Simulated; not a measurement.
A structure relaxed at PBE0-D4/def2-TZVP, charge 0, multiplicity 1:

```xyz
11

C     1.5840   -0.4464   -0.1678
C     0.3035   -0.1613    0.0431
C    -0.4429    0.8776   -0.7255
As   -0.6159   -1.1758    1.4395
H     2.1066   -1.2065    0.4025
H     2.1584    0.0785   -0.9275
H    -1.3012    0.4383   -1.2425
H    -0.8421    1.6458   -0.0568
H     0.1981    1.3619   -1.4671
H    -1.2774    0.0387    2.0871
H    -1.8712   -1.4510    0.6149
```

Q: Give its formula and SMILES.

A: C3H7As, `C=C(C)[AsH2]`.

Q: Point group (tolerance 0.08 Å, 0.16 Å for H)?

A: Cs.

Q: Summarise the bond lengths by kind.

A: 2 × C–C 1.329 to 1.492 Å; 5 × C–H 1.084 to 1.094 Å; 1 × As–C 1.956 Å; 2 × As–H 1.527 Å.

Computed with an electronic-structure code.

Wall times of runs on this molecule (11 atoms): PBE0-D4/def2-TZVP relaxation, 28 s; PBE0-D4/def2-TZVP vibrational analysis, 3.3 min. They ran on 4 threads (processor not recorded). The program was a development build.
